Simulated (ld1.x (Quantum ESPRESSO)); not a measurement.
# ruthenium (Ru) PAW: all-electron and pseudo phase curves

ruthenium (Ru), PAW, made with ld1.x (Quantum ESPRESSO) 7.5 (revPBE, scalar-relativistic). Core [Kr], reference 4d6 5s0 5p0 (charge +2). Waves: 5s (bound, empty): rcut 1.85, rcutus 2.05 bohr; 5s channel at -0.95 Ry: rcut 1.85, rcutus 2.05 bohr; 5p (bound, empty): rcut 2.50, rcutus 3.35 bohr; 5p channel at -0.7 Ry: rcut 2.50, rcutus 3.35 bohr; 4d (bound): rcut 2.20, rcutus 2.35 bohr; 4d channel at 2.6 Ry: rcut 2.20, rcutus 2.35 bohr. Local part: all-electron potential smoothed inside 2.30 bohr (lloc = -1). Core correction: Bessel-smoothed model core, default radius (core density twice the valence density). Augmentation charge: PSQ, inside the norm-conserving radii.

The phase is arctan(r·u′/u) with u = r·R(r), unwrapped; energies in Ry, scanned from -4 to 5 Ry. A pole is an energy at which the radial function vanishes at the test radius. The pseudo phase is shifted by a multiple of π to meet the all-electron one at the reference energy, and phase errors are pseudo minus all-electron; the curves can meet again beyond the range given. Levels narrower than the energy grid can be missing from the lists of poles.

Problem. For each channel, where are the poles, and over which energies does the pseudopotential scatter like the atom?

Solution.

```json
{"channel": "s", "radius (bohr)": "3.66", "reference energy (Ry)": "-1.39", "poles, all-electron": "-0.94, 3.13", "poles, pseudo": "-0.94, 3.60", "unbroken range about the reference energy with phases within 0.05 rad": "below 0.5", "phase error 1 Ry above the reference energy (rad)": "+0.003"}
{"channel": "p", "radius (bohr)": "3.66", "reference energy (Ry)": "-0.98", "poles, all-electron": "-0.21, 4.02", "poles, pseudo": "-0.21, 2.04", "unbroken range about the reference energy with phases within 0.05 rad": "below 1.0", "phase error 1 Ry above the reference energy (rad)": "-0.001"}
{"channel": "d", "radius (bohr)": "3.66", "reference energy (Ry)": "-1.77", "poles, all-electron": "-1.73, 1.19", "poles, pseudo": "-1.73, 1.25", "unbroken range about the reference energy with phases within 0.05 rad": "below -0.6", "phase error 1 Ry above the reference energy (rad)": "+0.030"}
```

The ghost test of this file was not conclusive. Its overlap operator is not positive definite in a basis up to 400 Ry (lowest eigenvalue s -0.47), so the file is unfit for use: the generalised eigenproblem breaks down once the basis is large enough, and its test numbers describe a broken file.

Phases in the s channel:

| E (Ry) | all-electron | pseudo |
| --- | --- | --- |
| -4.00 | 1.399 | 1.399 |
| -3.52 | 1.379 | 1.379 |
| -3.04 | 1.348 | 1.348 |
| -2.56 | 1.295 | 1.295 |
| -2.08 | 1.163 | 1.163 |
| -1.60 | 0.103 | 0.104 |
| -1.12 | -1.476 | -1.477 |
| -0.64 | -1.665 | -1.664 |
| -0.16 | -1.787 | -1.782 |
| 0.32 | -1.994 | -1.968 |
| 0.80 | -2.886 | -2.650 |
| 1.28 | -4.244 | -4.112 |
| 1.76 | -4.519 | -4.468 |
| 2.24 | -4.620 | -4.586 |
| 2.72 | -4.677 | -4.647 |
| 3.20 | -4.718 | -4.687 |
| 3.68 | -4.753 | -4.717 |
| 4.16 | -4.792 | -4.744 |
| 4.64 | -4.843 | -4.770 |

The run behind this took 2.9 s of wall time on one thread (processor not recorded).
